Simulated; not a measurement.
A set of 12 reactions (redistribution), with CCSD(T)/CBS values in kJ/mol:

```json
{"reaction": "`[SiH3][SbH2]` + `C[CH2][In]([Cl])[Cl]` → `CC[SiH2][SbH2]` + `[Cl][InH][Cl]`", "ΔE": "-3.3"}
{"reaction": "`O[SiH](O)S[SiH2]Cl` + `[SiH3]C#[C][GeH3]` → `O[SiH](O)C#C[SiH3]` + `Cl[SiH2][S][GeH3]`", "ΔE": "3.1"}
{"reaction": "`[SiH3]B(Cl)[SeH]` + `C=[CH][Al]([CH3])[CH3]` → `C=[CH][Al]([CH3])[SiH3]` + `CB(Cl)[SeH]`", "ΔE": "-25.2"}
{"reaction": "`[CH3][Ge]([F])([F])[Cl]` + `BC(C)Br` → `[CH3][Ge]([F])([F])[Br]` + `BC(C)Cl`", "ΔE": "15.4"}
{"reaction": "`[SiH3]SB1BC1` + `O[SiH](O)Br` → `BrB1BC1` + `O[SiH](O)S[SiH3]`", "ΔE": "30.1"}
{"reaction": "`[OH][Ga]([F])[SH]` + `CBOCC` → `[CH3][Ga]([F])[SH]` + `CBOCO`", "ΔE": "75.6"}
{"reaction": "`F[Si@@H](Cl)[Si@@H](F)Cl` + `C[SiH2]CF` → `FC[SiH](F)Cl` + `C[SiH2][SiH](F)Cl`", "ΔE": "-18.1"}
{"reaction": "`[F][Ti]([F])([F])[Cl]` + `[GeH3][Br]` → `[F][Ti]([F])([Cl])[Br]` + `[F][GeH3]`", "ΔE": "39.5"}
{"reaction": "`[PH2][GaH2]` + `C[SiH2][SiH2]O` → `O[SiH2][SiH2]P` + `[CH3][GaH2]`", "ΔE": "29.4"}
{"reaction": "`FB(Cl)Cl` + `O[SiH]([SiH3])[GeH3]` → `F[B](Cl)[GeH3]` + `O[SiH]([SiH3])Cl`", "ΔE": "-11.5"}
{"reaction": "`[Cl][In]([Cl])[I]` + `F[Si](F)(F)F` → `[F][In]([Cl])[Cl]` + `F[Si](F)(F)I`", "ΔE": "177.1"}
{"reaction": "`[CH3][GeH2][C]#CF` + `C[S][GeH2][SiH3]` → `C[S][GeH2][CH3]` + `FC#[C][GeH2][SiH3]`", "ΔE": "1.7"}
```

Isolated molecules relaxed with PBE0-D4/def2-TZVP; ΔE leaves out vibrations. CBS: MP2 limit from def2 TZ/QZ plus the TZ coupled-cluster correction, frozen cores. This one scheme is used for every species. DFT in def2-TZVPP. B3LYP here is the variant with VWN-RPA as its local correlation; programs differ in this. def2 core potentials past Kr. For Br, Ga, Ge, I, In, Sb, Se, Ti outer-core shells are correlated without core-valence functions, which leaves a few kJ/mol of doubt a bond. Scalar relativity is left out up to krypton. One conformer a species, not always the lowest. Close contacts that the SMILES don't draw, and that count in the energies: Br···B 2.28 Å in `BC(C)Br`; Cl···B 2.13 Å in `BC(C)Cl`; H···B 1.49 Å in `BrB1BC1`.

**Question.** Give the mean, mean absolute and largest difference (level minus CCSD(T)/CBS, kJ/mol) for: PBE-D4, B3LYP-D4, ωB97X-V, PBE, PBE0, B3LYP, HF/def2-TZVPP, MP2/def2-TZVPP, CCSD(T)/def2-TZVPP, HF/def2-QZVPP, MP2/def2-QZVPP, HF/CBS(def2), MP2/CBS(def2), CCSD/CBS(def2). (An estimate is asked.)

**Answer.** The program gave:
```json
{"level": "PBE-D4", "mean": "-1.8", "mean absolute": "5.8", "largest": "-25.6"}
{"level": "B3LYP-D4", "mean": "0.1", "mean absolute": "3.5", "largest": "-8.6"}
{"level": "ωB97X-V", "mean": "-0.8", "mean absolute": "4.4", "largest": "-14.1"}
{"level": "PBE", "mean": "-1.6", "mean absolute": "6.0", "largest": "-24.3"}
{"level": "PBE0", "mean": "-0.8", "mean absolute": "4.7", "largest": "11.6"}
{"level": "B3LYP", "mean": "0.4", "mean absolute": "3.9", "largest": "7.1"}
{"level": "HF/def2-TZVPP", "mean": "2.9", "mean absolute": "7.5", "largest": "22.9"}
{"level": "MP2/def2-TZVPP", "mean": "1.0", "mean absolute": "3.0", "largest": "6.9"}
{"level": "CCSD(T)/def2-TZVPP", "mean": "1.0", "mean absolute": "1.7", "largest": "4.5"}
{"level": "HF/def2-QZVPP", "mean": "2.7", "mean absolute": "7.5", "largest": "22.3"}
{"level": "MP2/def2-QZVPP", "mean": "0.4", "mean absolute": "2.8", "largest": "-7.2"}
{"level": "HF/CBS(def2)", "mean": "2.7", "mean absolute": "7.5", "largest": "22.2"}
{"level": "MP2/CBS(def2)", "mean": "0.0", "mean absolute": "2.6", "largest": "-7.8"}
{"level": "CCSD/CBS(def2)", "mean": "0.8", "mean absolute": "1.6", "largest": "6.7"}
```

The largest T1 diagnostic in the set is 0.024, for `[F][Ti]([F])([F])[Cl]` (customary mark 0.02).

CCSD(T)/CBS is a level of theory with its own doubt, and the functionals carry their triple-zeta basis error, so these figures describe this set and don't rank the functionals.

Wall-clock times of runs on species here (4 to 14 atoms): PBE-D4/def2-TZVPP single point (48 runs), 0.75 to 9.5 s each on 2 to 4 threads, plus one NVIDIA H100 GPU for one of the runs; B3LYP-D4/def2-TZVPP single point (48 runs), 1.1 to 40 s each on 2 to 4 threads, plus one NVIDIA H100 GPU for one of the runs; wB97X-V/def2-TZVPP single point (48 runs), 2.2 to 33 s each on 2 to 4 threads, plus one NVIDIA H100 GPU for one of the runs; MP2/def2-QZVPP single point (45 runs), 4.4 to 46 s each on 2 to 4 threads, plus one NVIDIA H100 GPU for 3 of the runs; PBE0-D4/def2-TZVP relaxation (48 runs), 4.6 s to 1.8 min each on 2 to 4 threads, plus one NVIDIA H100 GPU for 3 of the runs; PBE0-D4/def2-TZVP vibrational analysis (38 runs), 12 s to 9.3 min each on 2 to 4 threads, plus one NVIDIA H100 GPU for 3 of the runs. They ran on various AMD EPYC, Arm Neoverse and Intel Xeon processors (where recorded). Some hosts and some GPUs were shared with other jobs. The program was a development build.
